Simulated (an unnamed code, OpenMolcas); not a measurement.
How basis sets differ on C3H2F4 ((1e)-1,3,3,3-tetrafluoro-1-propene)

C3H2F4 has 9 atoms, charge 0, and is taken as a singlet. SMILES: `F/C=C/C(F)(F)F`. The coordinates come from a PBE0-D4/def2-TZVP relaxation.

```xyz
9

F     0.5903   -2.0588    1.4191
C     0.5525   -1.1568    0.4487
C    -0.2454   -0.1088    0.5116
C    -0.2890    0.9029   -0.5748
F    -1.5193    1.0003   -1.0993
F     0.0308    2.1220   -0.1170
F     0.5510    0.6209   -1.5783
H     1.2303   -1.3801   -0.3663
H    -0.9013    0.0584    1.3562
```

Each level gives the HOMO–LUMO gap (eV). The values are calculated.

| level | kind | program | value (eV) |
| --- | --- | --- | --- |
| HF/ANO-R0 (sfX2C) | Hartree–Fock | OpenMolcas | 15.76 |
| HF/ANO-RCC-MB (DKH2) | Hartree–Fock | OpenMolcas | 15.96 |
| HF/STO-3G | Hartree–Fock | unnamed code | 16.49 |
| HF/3-21G | Hartree–Fock | unnamed code | 15.20 |
| HF/6-31G* (spherical functions) | Hartree–Fock | unnamed code | 15.24 |
| HF/6-31G* (RICD fitting, Cartesian functions) | Hartree–Fock | OpenMolcas | 15.25 |

The values span 15.20 to 16.49 eV. A Hartree–Fock LUMO above zero doesn't converge with the basis: it sinks as sets grow more diffuse. Orbital gaps aren't excitation energies.

Wall time of the runs with 9 atoms in the input: unnamed code (3 runs), 0.48 to 4.2 s each. They ran on one thread of various AMD EPYC, Arm Neoverse and Intel Xeon processors. The times give a sense of scale. The hosts were shared with other jobs. The unnamed code was a development build.
